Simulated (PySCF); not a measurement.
Job file and geometry (Å, from GFN2-xTB) of an NMR shielding run on `C[C@@H]([GeH3])[NH][GeH3]`, C₂H₁₁Ge₂N, PySCF 2.14.0, density-fitted response routines, GIAO PBE0/pcSseg-1 NMR shielding, non-relativistic, gas phase; density fitting, a coarse starting grid and PySCF grid level 2 are the driver's defaults:

```
$ OMP_NUM_THREADS=1 python probes_run.py task.json out

{"job": {"kind": "nmr", "xc": "PBE0", "basis": "pcSseg-1"}, "charge": 0, "multiplicity": 1}
C     -0.886544    -0.526057     1.689442
C     -0.168177    -0.426130     0.347606
Ge    -1.491397    -0.516099    -1.157782
N      0.652894     0.767268     0.309650
Ge     2.190005     0.873808    -0.620924
H     -1.590833     0.297845     1.804428
H     -0.168162    -0.479376     2.506500
H     -1.436119    -1.463868     1.753449
H      0.512359    -1.279676     0.250180
H     -2.434960     0.649147    -1.084495
H     -0.822356    -0.432437    -2.496963
H     -2.328037    -1.759852    -1.159618
H      0.086973     1.603869     0.363436
H      2.813819     2.162133    -0.197871
H      2.994645    -0.310714    -0.192310
H      2.068288     0.849083    -2.126139
```

Problem. What does the program print?

Solution. 
```
coarse grid: 57504 points
cycle   1  E = -4290.3112040973  dE = -1.062e+00  |g| = 1.220e+00  |ddm| = 3.648e+00
cycle   2  E = -4290.2381358269  dE =  7.307e-02  |g| = 1.280e+00  |ddm| = 1.238e+00
cycle   3  E = -4290.4058068616  dE = -1.677e-01  |g| = 2.084e-01  |ddm| = 9.171e-01
cycle   4  E = -4290.4141496898  dE = -8.343e-03  |g| = 8.091e-02  |ddm| = 2.400e-01
cycle   5  E = -4290.4153883062  dE = -1.239e-03  |g| = 7.291e-03  |ddm| = 7.270e-02
cycle   6  E = -4290.4153988580  dE = -1.055e-05  |g| = 2.507e-03  |ddm| = 9.515e-03
cycle   7  E = -4290.4154002874  dE = -1.429e-06  |g| = 7.280e-04  |ddm| = 2.502e-03
final grid: 118576 points
cycle   8  E = -4290.4153624226  dE =  1.271e-08  |g| = 9.195e-04  |ddm| = 2.085e-03
cycle   9  E = -4290.4153622746  dE =  1.480e-07  |g| = 1.247e-03  |ddm| = 1.716e-03
cycle  10  E = -4290.4153626113  dE = -3.367e-07  |g| = 5.671e-05  |ddm| = 9.297e-04
cycle  11  E = -4290.4153626120  dE = -6.712e-10  |g| = 1.764e-05  |ddm| = 6.888e-05
converged SCF energy = -4290.4153626120

GIAO shielding tensors (ppm)
atom      isotropic    diamagn.    paramagn.     s11        s22        s33       span
  0 C      158.582     245.862     -87.281    137.138    152.819    185.789     48.652
  1 C      139.813     244.409    -104.596    114.094    135.247    170.098     56.003
  2 Ge    1574.738    2756.714   -1181.976   1475.823   1545.493   1702.899    227.076
  3 N      233.162     325.762     -92.599    197.012    223.857    278.618     81.606
  4 Ge    1472.487    2756.171   -1283.684   1342.095   1409.610   1665.755    323.660
  5 H       30.403      30.429      -0.027     26.730     29.088     35.390      8.660
  6 H       29.943      29.392       0.551     25.717     27.535     36.576     10.859
  7 H       30.254      29.512       0.742     25.235     28.235     37.293     12.059
  8 H       28.822      32.461      -3.639     25.257     29.227     31.980      6.723
  9 H       28.623      30.280      -1.657     22.699     23.848     39.323     16.624
 10 H       28.017      30.219      -2.202     20.792     24.357     38.902     18.111
 11 H       28.075      29.716      -1.641     21.210     22.568     40.447     19.238
 12 H       32.307      35.385      -3.078     22.860     32.952     41.110     18.250
 13 H       27.447      28.882      -1.436     20.346     22.672     39.322     18.977
 14 H       27.525      29.566      -2.041     20.815     23.342     38.418     17.603
 15 H       26.907      29.175      -2.268     19.288     23.255     38.177     18.889
```

Relativistic effects, spin–orbit coupling among them, are left out; they matter for Ge and for the light atoms bonded to it.

Size and cost of the density-fitted run: 188 basis functions, 78 s wall time on 1 thread of an Arm Neoverse N1, shared host; peak memory 0.79 GiB.
